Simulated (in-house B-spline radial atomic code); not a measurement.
Radial electron density of Hs⁸⁺, [Rn] 5f14. Method: Dirac-Kohn-Sham BP86, spherical fractional occupations, Fermi nucleus of rms radius 5.96664 fm. Calculated with a radial B-spline atomic code at the basis-set limit.

Columns: r (bohr), 4πr²n(r) (electrons per bohr), bar.

```
0.000185    7.155 #
 0.00023    9.764 ##
0.000285    13.08 ###
0.000353     17.3 ###
0.000437    22.63 #####
0.000542    29.38 ######
0.000672    37.77 ########
0.000832       48 ##########
 0.00103    60.34 ############
 0.00128    75.21 ###############
 0.00159    92.34 ###################
 0.00197    111.2 ######################
 0.00244    131.1 ##########################
 0.00302    150.8 ##############################
 0.00374    168.5 ##################################
 0.00464    181.9 #####################################
 0.00575    188.6 ######################################
 0.00713    187.3 ######################################
 0.00883    178.9 ####################################
  0.0109    167.7 ##################################
  0.0136      160 ################################
  0.0168    163.9 #################################
  0.0209    181.6 ####################################
  0.0258    204.2 #########################################
   0.032    217.1 ############################################
  0.0397      208 ##########################################
  0.0492    186.4 #####################################
   0.061      180 ####################################
  0.0756      201 ########################################
  0.0937    219.2 ############################################
   0.116    197.5 ########################################
   0.144    157.1 ################################
   0.179      153 ###############################
   0.221    169.1 ##################################
   0.274    144.9 #############################
    0.34    91.48 ##################
   0.421    66.62 #############
   0.522    66.82 #############
   0.647     58.6 ############
   0.803    41.17 ########
   0.995     26.1 #####
    1.23    14.63 ###
    1.53    6.039 #
    1.89    1.676 
    2.35   0.2525 
    2.91   0.0198 
    3.61 0.0006505 
    4.47 7.573e-06
```

On this grid the curve has 5 maxima, near 0.00575, 0.032, 0.0937, 0.221, 0.522 bohr.

The 5f7/2 radial function P(r) = rR(r), positive near the nucleus, with its small component Q(r) (sign convention: Q ≈ (P' + κP/r)/2c):

```json
{"r (bohr)": "0.0168", "P": "0.002426", "Q": "-0.0002268"}
{"r (bohr)": "0.0258", "P": "0.01046", "Q": "-0.0009544"}
{"r (bohr)": "0.0397", "P": "0.04062", "Q": "-0.003594"}
{"r (bohr)": "0.061", "P": "0.1336", "Q": "-0.01137"}
{"r (bohr)": "0.0937", "P": "0.3463", "Q": "-0.02828"}
{"r (bohr)": "0.144", "P": "0.6291", "Q": "-0.05006"}
{"r (bohr)": "0.221", "P": "0.6139", "Q": "-0.05353"}
{"r (bohr)": "0.34", "P": "-0.1108", "Q": "-0.02056"}
{"r (bohr)": "0.522", "P": "-1.046", "Q": "0.01881"}
{"r (bohr)": "0.803", "P": "-1.165", "Q": "0.02492"}
{"r (bohr)": "1.23", "P": "-0.616", "Q": "0.01149"}
{"r (bohr)": "1.89", "P": "-0.1536", "Q": "0.002468"}
{"r (bohr)": "2.91", "P": "-0.0126", "Q": "0.0001812"}
```

Time and hardware: the calculation behind this took 2.3 s of wall time on one thread (processor not recorded).
